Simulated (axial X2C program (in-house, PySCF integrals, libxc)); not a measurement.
RgH: cheaper levels and CCSD(T), with spin–orbit coupling

All values were computed with an in-house all-electron X2C program for linear molecules (integrals from PySCF). Two-component (2c) means X2C with spin–orbit coupling and atomic mean-field two-electron Coulomb and Gaunt terms. Basis: Rg dyall-cv3z [14s16p12d8f4g], H dyall-v3z [6s2p1d] (cores contracted in-house); Gaussian nuclei, density fitting, unrestricted open shells. Masses: Rg 282 u (mass number), H 1.008 u.

State: Ω = 0 (closed shell); fragments Rg + H.

```tsv
level	Re (Å)	ωe (cm⁻¹)	De (eV)
PBE0	1.529	2674.0	2.75
HF	1.521	2760.1	1.51
MP2	1.507	2833.3	2.85
CCSD	1.522	2710.1	2.81
B97-3	1.528	2672.9	2.69
```

Correlated methods: 12 electrons correlated (number of frozen shells: Rg 6 s, 5 p, 3 d, 2 f; H none), 246 virtual spin orbitals or spinors in MP2, 110 natural virtuals in coupled cluster.

CCSD(T), same Hamiltonian and basis:

Re = 1.525 Å, ωe = 2687.8 cm⁻¹, De = 2.89 eV; T1 = 0.023 (Lee–Taylor normalisation).

Task: Give the differences from CCSD(T) in the columns below.

Result: 

```json
{"level": "PBE0", "ΔRe (Å)": "0.004", "Δωe (cm⁻¹)": "-14", "ΔDe (eV)": "-0.14"}
{"level": "HF", "ΔRe (Å)": "-0.004", "Δωe (cm⁻¹)": "72", "ΔDe (eV)": "-1.38"}
{"level": "MP2", "ΔRe (Å)": "-0.018", "Δωe (cm⁻¹)": "146", "ΔDe (eV)": "-0.04"}
{"level": "CCSD", "ΔRe (Å)": "-0.003", "Δωe (cm⁻¹)": "22", "ΔDe (eV)": "-0.08"}
{"level": "B97-3", "ΔRe (Å)": "0.003", "Δωe (cm⁻¹)": "-15", "ΔDe (eV)": "-0.20"}
```

The state is one determinant whose occupation by symmetry is held fixed; it was picked as the lowest of a PBE0 search that is not exhaustive. The closed shell is kept restricted, so the energy runs too high when the bond is stretched far. De is counted from the lowest determinant-based energies of the atoms at the same level, without counterpoise correction. Coupled cluster ran in a truncated set of natural virtual spinors; the MP2 energy of the rest was added. (T) has no such correction and the atoms are truncated less, which lowers De at CCSD(T) by a hundredth of an eV or more. Without a current term, density functionals place determinants with orbital angular momentum somewhat too high.

Time and hardware: 5 timed runs behind this (inputs of 2 atoms) needed 5.8 to 81 s of wall time each (median 7.8 s), on one thread of Intel Xeon at 2.3 GHz. The hosts were shared, so the times are rough.
